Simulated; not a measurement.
Coupled-cluster diagnostics for GeH2Me(OiPr) (C4H12GeO).

Geometry of the singlet (PBE0-D4/def2-SVP):

```tsv
atom	x (Å)	y (Å)	z (Å)
Ge1	-0.297	0.190	1.692
H2	-1.466	-0.782	1.970
H3	1.016	-0.406	2.254
C4	-0.672	1.968	2.365
H5	-1.579	2.362	1.885
H6	0.168	2.640	2.137
H7	-0.828	1.947	3.454
O8	-0.081	0.409	-0.068
C9	0.525	-0.573	-0.880
C10	0.984	0.115	-2.153
C11	-0.432	-1.723	-1.162
H12	1.421	-0.985	-0.367
H13	0.117	0.542	-2.682
H14	1.495	-0.590	-2.826
H15	1.674	0.937	-1.913
H16	-0.741	-2.225	-0.232
H17	-1.338	-1.346	-1.661
H18	0.036	-2.479	-1.812
```

Correlated methods freeze 14 core orbitals; core or outer-core shells of Ge are correlated, in sets that lack core-valence functions.

Estimate the CCSD(T) correlation energy, the shares of MP2 and (T), T1 and the reference's ⟨S²⟩ for: charge 0, singlet, own geometry in def2-SVP; and the rough time on 4 threads of Arm Neoverse V1 on a shared host.


```
                          state     basis  correlation (eV)  MP2 share (%)  (T) share (%)     T1  ⟨S²⟩ (pure)  wall time
charge 0, singlet, own geometry  def2-SVP           -29.831           91.2            2.8  0.010  0.00 (0.00)       58 s
```
Customary marks for T1 are 0.02 (closed shells), 0.045 (open shells) and about 0.05 (3d metals). T1 stays under 0.02 throughout.
